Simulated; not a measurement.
`C[SiH](S)[AlH][OH]` and `C[SiH](S)CCl` differ in one atom or group.

PBE0-D4/def2-TZVP geometries, multiplicity 1. Each molecule was computed in one conformer, which needn't be the lowest.

```tsv
property	`C[SiH](S)[AlH][OH]`
LUMO energy (B3LYP/def2-TZVPP) / eV	-0.46
size of the dipole moment (B3LYP/def2-TZVPP) / D	1.72
HOMO energy (B3LYP/def2-TZVPP) / eV	-6.47
HOMO–LUMO gap (ωB97M-V/def2-TZVPP) / eV	10.01
HOMO energy (ωB97M-V/def2-TZVPP) / eV	-8.63
HOMO–LUMO gap (PBE/def2-TZVPP) / eV	4.54
```

(1) What does the change do to each property? (Best estimate.)

Answers

(1) The calculation gave: 
```tsv
property	`C[SiH](S)CCl`	shift
LUMO energy (B3LYP/def2-TZVPP) / eV	-0.12	0.34
size of the dipole moment (B3LYP/def2-TZVPP) / D	2.21	0.49
HOMO energy (B3LYP/def2-TZVPP) / eV	-7.13	-0.66
HOMO–LUMO gap (ωB97M-V/def2-TZVPP) / eV	11.50	1.49
HOMO energy (ωB97M-V/def2-TZVPP) / eV	-9.58	-0.95
HOMO–LUMO gap (PBE/def2-TZVPP) / eV	5.28	0.74
```

With PBE0 the HOMO falls by 0.71 eV and the LUMO rises by 0.41 eV, so the gap widens by about 1.12 eV. PBE moves the HOMO by -0.50 eV and ωB97M-V by -0.95 eV. Dipoles are sizes alone; their direction can turn.

B3LYP here is the variant with VWN-RPA as its local correlation; programs differ in this.

Positive LUMOs are unbound, so they and the gaps depend on the basis.

Wall-clock times of runs on species here (12 atoms): PBE0-D4/def2-TZVPP single point (2 runs), 3.8 to 4.2 s each; wB97M-V/def2-TZVPP single point (2 runs), 14 to 16 s each; PBE0-D4/def2-TZVP relaxation (2 runs), 32 to 50 s each. They ran on 4 threads of Arm Neoverse V2. The hosts were shared, and the program was a development build.
